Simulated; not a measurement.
All-electron atom: the niobium ion Nb2+ in [Kr] 4d3. All-electron calculation, scalar-relativistic Kohn-Sham, SCAN, spin-polarised, spherical densities, finite nucleus; open shells are filled with parallel spins first (spin-orbit coupling, left out, can overturn this in heavy ions); meta-GGA in the generalised Kohn-Sham scheme; Fermi nuclear charge, rms radius 4.324 fm. Program: a radial shooting solver on a logarithmic mesh with Libxc functionals.

Local quantities along the radius. ELF = 1/(1 + alpha^2) is the electron localisation function; alpha = (tau - tau_W)/tau_unif compares the Pauli kinetic energy density with that of the uniform gas (summed over spins); s = |grad rho|/(2 (3 pi^2)^(1/3) rho^(4/3)) is the reduced gradient; -r V(r) is the screened charge that the Kohn-Sham potential of spin up presents (atomic units); r v_xc is r times the local exchange-correlation potential of spin up (hartree bohr, multiplicative part alone). tau is taken from the large components.

r (bohr)	ELF	alpha	s	-r V(r)	r v_xc
0.002502	1.000	0.02225	0.5232	40.58	-0.1397
0.00331	0.999	0.02382	0.4988	40.43	-0.1693
0.004415	0.999	0.02660	0.4857	40.23	-0.2077
0.005889	0.999	0.03120	0.4839	39.96	-0.2553
0.007791	0.999	0.03869	0.4931	39.61	-0.3108
0.01039	0.997	0.05219	0.5151	39.14	-0.3770
0.01375	0.994	0.07690	0.5511	38.55	-0.4487
0.01834	0.983	0.1298	0.6058	37.78	-0.5285
0.02426	0.942	0.2481	0.6748	36.86	-0.6213
0.03236	0.771	0.5451	0.7378	35.74	-0.7812
0.04282	0.439	1.130	0.7009	34.39	-0.9232
0.05711	0.308	1.499	0.4713	32.29	-0.6895
0.07617	0.498	1.004	0.2915	30.06	-0.6921
0.1008	0.738	0.5958	0.3382	27.88	-1.028
0.1344	0.744	0.5872	0.4942	25.16	-1.162
0.1779	0.433	1.145	0.5799	22.40	-1.365
0.2372	0.298	1.534	0.3124	18.82	-1.051
0.3139	0.628	0.7695	0.2244	15.91	-1.474
0.4186	0.780	0.5308	0.4297	12.70	-1.464
0.5539	0.590	0.8331	0.7306	8.711	0.02504
0.7388	0.188	2.076	0.6909	7.608	-0.9354
0.9854	0.523	0.9558	0.3280	5.875	-1.033
1.304	0.787	0.5196	0.5496	4.769	-1.356
1.739	0.616	0.7893	0.9497	2.921	-0.3901
2.301	0.288	1.572	1.512	2.958	-0.8001
3.069	0.083	3.321	2.551	2.589	-0.5562
4.06	0.014	8.251	5.198	2.370	-0.3654
5.416	0.001	35.36	14.66	2.172	-0.1714
7.165	0.000	296.1	56.92	2.047	-0.04681

On this mesh the ELF has minima near r = 0.057, 0.21, 0.74 bohr, which separate the shells, and maxima near 0.12 (0.77), 0.42 (0.78), 1.3 (0.79).

Cost: the run behind this needed 0.18 s of wall time on one thread (processor not recorded).
